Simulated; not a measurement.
A set of 12 reactions (group exchange), with CCSD(T)/CBS values in kJ/mol:

```
                                                                              reaction     ΔE
                                              `[F][Mg][F]` + `CC` → `[F][MgH]` + `CCF`  253.7
                      `[F][InH][SiH3]` + `[SiH3]CS` → `[SiH3]C([SiH3])S` + `[F][InH2]`   31.9
                                `B[SiH2][SiH](N)F` + `CCl` → `B[SiH2]CCl` + `N[SiH2]F`    8.5
                                 `BC(B)(C)F` + `C1[SiH2]S1` → `BC1[SiH2]S1` + `BC(C)F`  -39.4
            `[CH3][Ge]1([NH2])[BH][O]1` + `C=NCO` → `C=NC(C)O` + `[NH2][GeH]1[BH][O]1`   19.2
                                `C[SiH](N)CS` + `N[SiH3]` → `C[SiH](N)[SiH2]N` + CH₃SH   17.0
`[SiH3]B[SiH2][SiH3]` + `[GaH2][CH2][GeH3]` → `[SiH3][SiH2]B[CH]([GaH2])[GeH3]` + SiH₄  -85.1
                      `C[O][SbH][NH2]` + `FCC=[Se]` → `CC(F)C=[Se]` + `[NH2][SbH][OH]`  -71.5
                              `C=[C]([AlH2])C(C)=N` + BH₃ → `BC(C)=N` + `C=[CH][AlH2]`  -15.0
           `[Cl][Zr]([Cl])([Cl])[Cl]` + `C=CCI` → `[Cl][Zr]([Cl])([Cl])[I]` + `C=CCCl`   31.5
                                        `OC[SiH](S)Cl` + `CF` → `FC[SiH](S)Cl` + CH₃OH   12.6
                    `C[B](F)[GeH3]` + `[F][GeH2][Cl]` → `[F][GeH]([Cl])[GeH3]` + `CBF`  -46.1
```

Calculated with an electronic-structure code (gas phase, PBE0-D4/def2-TZVP geometries, no zero-point term in ΔE). CCSD(T)/CBS adds triple-zeta CCSD(T) − MP2 to the extrapolated MP2 energy (def2 sets, frozen cores). This one scheme is used for every species. DFT in def2-TZVPP. B3LYP here is the variant with VWN-RPA as its local correlation; programs differ in this. def2 core potentials past Kr. For Ga, Ge, I, In, Mg, Sb, Se, Zr outer-core shells are correlated without core-valence functions, which leaves a few kJ/mol of doubt a bond. Scalar relativity is left out up to krypton. One conformer a species, not always the lowest. Close contacts that the SMILES don't draw, and that count in the energies: Cl···B 2.22 Å in `B[SiH2]CCl`; H···Ga 1.97 Å in `[SiH3][SiH2]B[CH]([GaH2])[GeH3]`.

(1) Give the mean, mean absolute and largest difference (level minus CCSD(T)/CBS, kJ/mol) for: r2SCAN-D4, B3LYP-D4, ωB97X-V, ωB97M-V, PBE, PBE0, HF/def2-TZVPP, SCS-MP2/def2-TZVPP, CCSD/def2-TZVPP, CCSD(T)/def2-TZVPP, HF/def2-QZVPP, HF/CBS(def2), MP2/CBS(def2), CCSD/CBS(def2). (Best estimate.)

The largest T1 diagnostic in the set is 0.016, for `[F][InH2]` (customary mark 0.02).

CCSD(T)/CBS is a level of theory with its own doubt, and the functionals carry their triple-zeta basis error, so these figures describe this set and don't rank the functionals.

Answers

(1) The program gave:
```
             level  mean  mean absolute  largest
         r2SCAN-D4   0.5            4.3     10.3
          B3LYP-D4   0.4            5.3    -12.3
           ωB97X-V   0.5            4.4    -15.9
           ωB97M-V  -1.1            3.6    -14.6
               PBE   1.2           10.0     22.1
              PBE0   1.0            7.7     19.7
     HF/def2-TZVPP   2.8           13.4     56.6
SCS-MP2/def2-TZVPP  -0.3            3.1     -6.2
   CCSD/def2-TZVPP   0.3            2.8      8.7
CCSD(T)/def2-TZVPP  -0.7            1.8     -8.5
     HF/def2-QZVPP   3.2           13.1     57.8
      HF/CBS(def2)   3.3           13.1     57.9
     MP2/CBS(def2)  -0.1            6.2     16.6
    CCSD/CBS(def2)   1.0            2.1      9.8
```

Wall times of runs on species here (3 to 18 atoms): PBE0-D4/def2-TZVPP single point (48 runs), 0.35 to 9.5 s each on 2 to 4 threads, plus one NVIDIA H100 GPU for 2 of the runs; r2SCAN-D4/def2-TZVPP single point (48 runs), 0.65 to 9 s each on 2 to 4 threads, plus one NVIDIA H100 GPU for 2 of the runs; wB97X-V/def2-TZVPP single point (48 runs), 0.9 to 14 s each on 2 to 4 threads, plus one NVIDIA H100 GPU for 2 of the runs; CCSD(T)/def2-QZVPP single point (13 runs), 4.6 s to 4.8 min each on 2 to 4 threads, plus one NVIDIA H100 GPU for 2 of the runs; PBE0-D4/def2-TZVP relaxation (48 runs), 2 s to 1.9 min each on 2 to 4 threads, plus one NVIDIA H100 GPU for 3 of the runs; CCSD(T)/def2-TZVPP single point (48 runs), 0.85 s to 21 min each on 2 to 4 threads, plus one NVIDIA H100 GPU for 3 of the runs. They ran on various AMD EPYC, Arm Neoverse and Intel Xeon processors (where recorded). Some hosts and some GPUs were shared, so the times are rough. The program was a development build.
